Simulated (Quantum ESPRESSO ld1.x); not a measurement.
Pa II, configuration [Rn] 5f2 7s1 6f1 (not the ground configuration). Calculated with ld1.x of Quantum ESPRESSO 7.5: scalar-relativistic Kohn-Sham, LDA (Slater exchange, Perdew-Wang correlation), spin-polarised, spherical densities, point nucleus; open shells are filled with parallel spins first.

Unscreened Slater integrals over Kohn-Sham orbitals (cm^-1). They are taken over the spin-up orbitals.

F0(6f,6f): 25581
F2(6f,6f): 13797
F4(6f,6f): 9154.9
F6(6f,6f): 6752.5
F0(6f,7s): 31635
G3(6f,7s): 4953.8
F0(6f,5f): 33249
F2(6f,5f): 3649.2
F4(6f,5f): 1314.0
F6(6f,5f): 789.35
G0(6f,5f): 1079.1
G2(6f,5f): 1103.8
G4(6f,5f): 820.26
G6(6f,5f): 627.79
F0(6f,6p): 32909
F2(6f,6p): 4247.6
G2(6f,6p): 444.60
G4(6f,6p): 409.84
F0(7s,7s): 55167
F0(7s,5f): 68217
G3(7s,5f): 6011.7
F0(7s,6p): 66598
G1(7s,6p): 7285.2
F0(5f,5f): 132120
F2(5f,5f): 64461
F4(5f,5f): 41511
F6(5f,5f): 30248
F0(5f,6p): 115810
F2(5f,6p): 54503
G2(5f,6p): 40704
G4(5f,6p): 29300
F0(6p,6p): 107380
F2(6p,6p): 58740

Derived for the open shells (J is the average intra-shell exchange parameter used in DFT+U). 5f: F4/F2 = 0.644, F6/F2 = 0.469, J = (286 F2 + 195 F4 + 250 F6)/6435 = 5298 cm^-1. 6f: F4/F2 = 0.664, F6/F2 = 0.489, J = (286 F2 + 195 F4 + 250 F6)/6435 = 1153 cm^-1.

Cost: the calculation behind this took 1.1 s of wall time on one thread (processor not recorded).
